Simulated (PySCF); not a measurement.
## Computed properties of diethylamine (C4H11N), SMILES CCNCC

diethylamine (C4H11N), SMILES N(CC)CC. Geometry optimised at B3LYP-D3(BJ)/def2-SVP. One conformer was computed; it need not be the lowest. All values are computed for the isolated molecule unless a solvent is named; none is compared with measurement here.

**Structure.** All 42 harmonic modes at B3LYP-D3(BJ)/def2-SVP (PySCF) are real, so it is a minimum. With heavy atoms numbered as in [CH3:1][CH2:2][NH:3][CH2:4][CH3:5], the shortest bond between them is C2–N3 at 1.454 Å and the longest C4–C5 at 1.527 Å.

**Vibrations.** The strongest infrared lines (harmonic, unscaled, degenerate partners summed) lie at 2904 cm⁻¹ (154 km/mol, H 93 %), 751 cm⁻¹ (86 km/mol, H 71 %, N 17 %, C 13 %), 2896 cm⁻¹ (53 km/mol, H 93 %). The softest mode is at 74 cm⁻¹ and the zero-point energy is 93.3 kcal/mol.

**Electronic structure.** M06-2X/def2-TZVP (PySCF) places the frontier levels at -7.78 and 1.83 eV, a gap of 9.61 eV, and gives a dipole moment of 0.91 D and a mean polarisability of 59.6 bohr³.

**Excitations.** TDA-B3LYP/def2-SVPD (PySCF) has S1 at 5.72 eV (217 nm, f = 0.006, weak); the most intense of the 10 singlets computed lies at 6.85 eV (f = 0.11). T1 (TDA) is at 5.50 eV, 0.21 eV under S1. No vertical singlet excitation falls in the visible range (under 3.1 eV).

**NMR.** GIAO shifts at KT2/pcSseg-1 (PySCF) (non-relativistic, atoms alike by connectivity averaged): ¹³C from 19.3 to 50.0 ppm against TMS; ¹H from 0.4 to 3.0 ppm against TMS.
